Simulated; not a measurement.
An input meant for NbCp2(NCO)2 (C₁₂H₁₀N₂NbO₂) (charge 0, quartet; atoms displaced at random, 0.15 Å in each coordinate).

```yaml
crystal:
  periodic: [false, false, false]
  atoms:
    - {symbol: Nb, position_ang: [-0.214780, -0.123070, -0.065246]}
    - {symbol: C, position_ang: [-2.076243, 0.201444, 1.449087]}
    - {symbol: C, position_ang: [-1.028018, 1.067551, 1.895795]}
    - {symbol: C, position_ang: [0.550762, 0.262866, 2.274584]}
    - {symbol: C, position_ang: [-0.127644, -1.003034, 2.270763]}
    - {symbol: C, position_ang: [-1.463270, -1.249721, 1.895885]}
    - {symbol: H, position_ang: [-2.980062, 0.072741, 0.978167]}
    - {symbol: H, position_ang: [-1.019940, 2.268420, 2.142402]}
    - {symbol: H, position_ang: [1.361418, 0.853356, 2.918781]}
    - {symbol: H, position_ang: [0.833629, -1.747760, 2.679148]}
    - {symbol: H, position_ang: [-1.692342, -2.037206, 1.465935]}
    - {symbol: C, position_ang: [-1.873276, -0.584094, -1.537669]}
    - {symbol: C, position_ang: [-0.748941, -1.277593, -1.892483]}
    - {symbol: C, position_ang: [0.242468, -0.628673, -2.629036]}
    - {symbol: C, position_ang: [-0.375383, 1.206199, -2.444475]}
    - {symbol: C, position_ang: [-1.374207, 1.006586, -1.866390]}
    - {symbol: H, position_ang: [-3.024660, -0.591997, -0.792672]}
    - {symbol: H, position_ang: [-0.941479, -1.920541, -1.926435]}
    - {symbol: H, position_ang: [1.423324, -0.634062, -2.666389]}
    - {symbol: H, position_ang: [0.671727, 1.801205, -2.719978]}
    - {symbol: H, position_ang: [-2.173626, 1.991774, -1.247594]}
    - {symbol: N, position_ang: [1.612959, 1.797996, -0.023145]}
    - {symbol: C, position_ang: [2.562868, 2.072072, 0.194326]}
    - {symbol: O, position_ang: [3.520360, 2.856375, 0.321622]}
    - {symbol: N, position_ang: [1.548674, -1.073554, 0.089453]}
    - {symbol: C, position_ang: [2.725855, -2.199183, -0.068056]}
    - {symbol: O, position_ang: [3.357048, -2.809027, -0.297113]}
basis:
  gaussian: {orbitals: def2-SVPD, fitting: {mean_field: def2-universal-jkfit}}
magnetization: {spin_polarized: true, initial_magnetization: 3}
hamiltonian: {xc: {name: PBE1PBE}}
```

```sh
$ dft run in.yaml --threads 2 --pin off --events-out ev --progress --plain --max-ram 32768MiB --backend cuda --devices 0, --max-vram 18GiB
```

Predict how the program answers.

The input was rejected before any iteration. The method's name isn't one that the program takes here.
```
Error: YAML parse error: error: line 34 column 19: hamiltonian.xc: no functional is named "PBE1PBE"; the names, which are not case-sensitive, are SVWN5, SPW92, PBE, PBE0, PBEsol, revPBE, revPBE0, RPBE, rPW86-PBE, HSE06, wPBEh, LC-wPBE, HISS, HF, BLYP, B3LYP, B3LYP5, BHLYP, CAM-B3LYP, r2SCAN, r2SCANh, r2SCAN0, r2SCAN50, B97, wB97, wB97X, wB97X-V, B97M-V, wB97M-V, B2PLYP, B2GP-PLYP, PBE0-DH, PBE-QIDH
32 |   gaussian: {orbitals: def2-SVPD, fitting: {mean_field: def2-universal-jkfit}}
33 | magnetization: {spin_polarized: true, initial_magnetization: 3}
34 | hamiltonian: {xc: {name: PBE1PBE}}
```

The run behind this (27 atoms in its input) lasted 0.05 s of wall time on one NVIDIA H100 GPU, with 2 threads of AMD EPYC 7R13. The host and GPU were shared with other jobs. The program was a development build.
